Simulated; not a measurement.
Molecule: iodo(trimethyl)germane, C₃H₉GeI, net charge 0, singlet state. 
Coordinates optimised at B3LYP-D3(BJ)/def2-TZVP:
```
Ge
C 1 1.9603
H 2 1.0889 1 110.13
H 2 1.0889 3 108.91 1 -120.87
H 2 1.0917 3 109.05 4 -118.90
C 1 1.9603 2 112.10 3 56.38
H 6 1.0889 1 110.13 2 -176.52
H 6 1.0889 7 108.91 1 -120.87
H 6 1.0917 7 109.05 8 -118.90
C 1 1.9603 2 112.10 3 -176.52
H 10 1.0889 1 110.13 2 176.52
H 10 1.0889 11 108.91 1 120.87
H 10 1.0917 11 109.05 12 118.90
I 1 2.5704 2 106.69 3 -60.07
```

Quantity: vertical triplet-singlet gap (E(triplet) - E(singlet); each state is the SCF solution reached for its spin; the molecule has degenerate orbitals, so one determinant may break the symmetry; for the triplet the Hartree-Fock reference is unstable and T1 is 0.015), in eV. Cores are frozen in the correlated levels unless marked. UHF or UKS for open shells. Spin-orbit coupling is left out. The frozen core is the preceding noble-gas configuration, with the filled d and f shells of earlier blocks. Past Kr the def2 sets carry scalar-relativistic core potentials. Basis-set limits of correlation are two-point, X^-3; Hartree-Fock from the larger set.

| level | program | vertical triplet-singlet gap (eV) |
|---|---|---|
| HF/def2-QZVPPD | unnamed code | 5.21 |
| RI-HF/def2-TZVPPD | unnamed code | 5.22 |
| PBE/def2-TZVPD | unnamed code | 4.90 |
| BHLYP/def2-TZVPD | unnamed code | 5.28 |
| B2PLYP/def2-TZVPD | unnamed code | 5.29 |
| RI-MP2/def2-TZVPPD | unnamed code | 5.50 |
| RI-MP2/CBS(def2-TZVPPD,def2-QZVPPD) | unnamed code | 5.58 |
| SCS-MP2/def2-SVPD | unnamed code | 5.54 |
| CCSD/def2-TZVPPD | unnamed code | 5.38 |
